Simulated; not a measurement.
Values are calculated unless marked as measured or tabulated.
Species: Pu57+. Configuration: [Kr] 4d1. Level of theory: Dirac Kohn-Sham, LB94 model potential, spin-unpolarised, spherical densities, finite nucleus; open shells fill j = l - 1/2 first; Fermi nuclear charge, rms radius 5.8948 fm (a radial shooting solver on a logarithmic mesh with Libxc functionals).

Radial electron density D(r) = 4 pi r^2 rho(r):

r (bohr),D(r) (e/bohr)
0.0006021,13.14
0.0007654,18.19
0.0009653,24.68
0.001227,33.43
0.00156,44.63
0.001967,58.02
0.002501,74.49
0.003179,93.04
0.004042,112.3
0.005097,129.4
0.006479,142.5
0.008237,148.0
0.01039,145.2
0.01321,136.6
0.01679,130.0
0.02134,135.0
0.02691,153.6
0.03421,175.6
0.04349,179.2
0.05485,158.6
0.06973,137.8
0.08864,147.3
0.1127,165.2
0.1421,140.4
0.1807,83.47
0.2297,55.00
0.2896,48.43
0.3682,27.47
0.4681,6.937
0.595,0.6516
0.7504,0.02131
0.954,0.0001467

D(r) has 3 maxima, at r = 0.00850, 0.0398, 0.114 bohr, and minima at 0.0175, 0.0732 bohr, inside which lie 2.08, 10.85 electrons.

The calculation behind this took 0.1 s of wall time on one thread (processor not recorded).
